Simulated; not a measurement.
A set of 12 reactions (substitution), with CCSD(T)/CBS values in kJ/mol:

```json
{"reaction": "`C=NC` + `[SiH3]SCS` → `CSCS[SiH3]` + `C=N`", "ΔE": "-19.1"}
{"reaction": "`C=C[Se][SiH2]O` + `C=CCN[SiH3]` → `C=CCN([SiH3])C=C` + `O[SiH2][SeH]`", "ΔE": "-8.8"}
{"reaction": "`[SiH3]C[SiH2]C=S` + H–F → `FC[SiH3]` + `[SiH3]C=S`", "ΔE": "133.0"}
{"reaction": "`C=CB(Cl)CO` + `OCc1ccccc1` → `C=COCc1ccccc1` + `OCBCl`", "ΔE": "75.3"}
{"reaction": "`C[C@H]1[SiH2][C@@H]1C#N` + `OCF` → `N#COCF` + `CC1C[SiH2]1`", "ΔE": "106.5"}
{"reaction": "`CCCC(C)(C)CC` + `C=C(O)S` → `C=C(S)OC` + `CCCC(C)(C)C`", "ΔE": "38.7"}
{"reaction": "`FC(F)N[SiH3]` + `OCF` → `FCOC(F)F` + `N[SiH3]`", "ΔE": "6.1"}
{"reaction": "`O[SiH2][CH2][GeH3]` + NH₃ → `N[CH2][GeH3]` + `O[SiH3]`", "ΔE": "106.8"}
{"reaction": "`BO[SiH](F)C=C` + `C[SiH2][TeH]` → `C=C[Te][SiH2]C` + `BO[SiH2]F`", "ΔE": "42.4"}
{"reaction": "`CC[Si]O` + `O[SiH](F)S` → `CO[SiH](F)S` + `C[Si]O`", "ΔE": "49.9"}
{"reaction": "`O=C[SiH](O)O` + `O[SiH2]F` → `O=CO[SiH2]F` + `O[SiH2]O`", "ΔE": "-27.5"}
{"reaction": "`O=C[SiH](O)O` + `O=C(S)[SeH]` → `O=C[Se]C(=O)S` + `O[SiH2]O`", "ΔE": "-2.9"}
```

Isolated molecules relaxed with PBE0-D4/def2-TZVP; ΔE leaves out vibrations. CCSD(T)/CBS adds triple-zeta CCSD(T) − MP2 to the extrapolated MP2 energy (def2 sets, frozen cores). This one scheme is used for every species. Functionals use def2-TZVPP. B3LYP here is the variant with VWN-RPA as its local correlation; programs differ in this. Elements past krypton have def2 core potentials. For Ge, Se, Te outer-core shells are correlated without core-valence functions, which leaves a few kJ/mol of doubt a bond. Scalar relativity is left out up to krypton. Each species was taken in one conformer, which may not be the lowest.

(1) Give the mean, mean absolute and largest difference (level minus CCSD(T)/CBS, kJ/mol) for: r2SCAN-D4, PBE0-D4, B3LYP-D4, B2PLYP, r2SCAN, HF/def2-TZVPP, SCS-MP2/def2-TZVPP, CCSD/def2-TZVPP, CCSD(T)/def2-TZVPP, HF/def2-QZVPP, MP2/def2-QZVPP, SCS-MP2/def2-QZVPP, HF/CBS(def2), MP2/CBS(def2). (Best estimate.)

The largest T1 diagnostic in the set is 0.017, for `O=C[Se]C(=O)S` (customary mark 0.02).

CCSD(T)/CBS is a level of theory with its own doubt, and the functionals carry their triple-zeta basis error, so these figures describe this set and don't rank the functionals.

Answers

(1) Computed: 
```csv
level,mean,mean absolute,largest
r2SCAN-D4,-5.0,6.5,-13.7
PBE0-D4,-2.8,4.3,-7.9
B3LYP-D4,-5.3,6.8,-17.5
B2PLYP,-5.0,6.6,-19.9
r2SCAN,-5.3,7.1,-14.5
HF/def2-TZVPP,-6.9,14.3,-40.2
SCS-MP2/def2-TZVPP,-2.7,3.5,-7.2
CCSD/def2-TZVPP,-1.4,4.0,-9.2
CCSD(T)/def2-TZVPP,-1.8,2.7,-5.0
HF/def2-QZVPP,-7.2,14.4,-40.4
MP2/def2-QZVPP,0.9,4.4,13.4
SCS-MP2/def2-QZVPP,-1.6,2.3,-5.2
HF/CBS(def2),-7.2,14.4,-40.4
MP2/CBS(def2),1.8,5.2,15.6
```

Wall-clock times of runs on species here (2 to 26 atoms): PBE0-D4/def2-TZVPP single point (45 runs), 0.15 to 7.5 s each on 2 to 6 threads, plus one NVIDIA H100 GPU for 6 of the runs; r2SCAN-D4/def2-TZVPP single point (45 runs), 0.5 to 10 s each on 2 to 6 threads, plus one NVIDIA H100 GPU for 6 of the runs; PBE0-D4/def2-TZVP relaxation (45 runs), 0.76 s to 1.7 min each on 2 to 6 threads, plus one NVIDIA H100 GPU for 6 of the runs; PBE0-D4/def2-TZVP vibrational analysis (35 runs), 1.2 s to 9 min each on 2 to 4 threads, plus one NVIDIA H100 GPU for 2 of the runs. They ran on various AMD EPYC, Arm Neoverse and Intel Xeon processors (where recorded). Some hosts and some GPUs were shared, and the program was a development build.
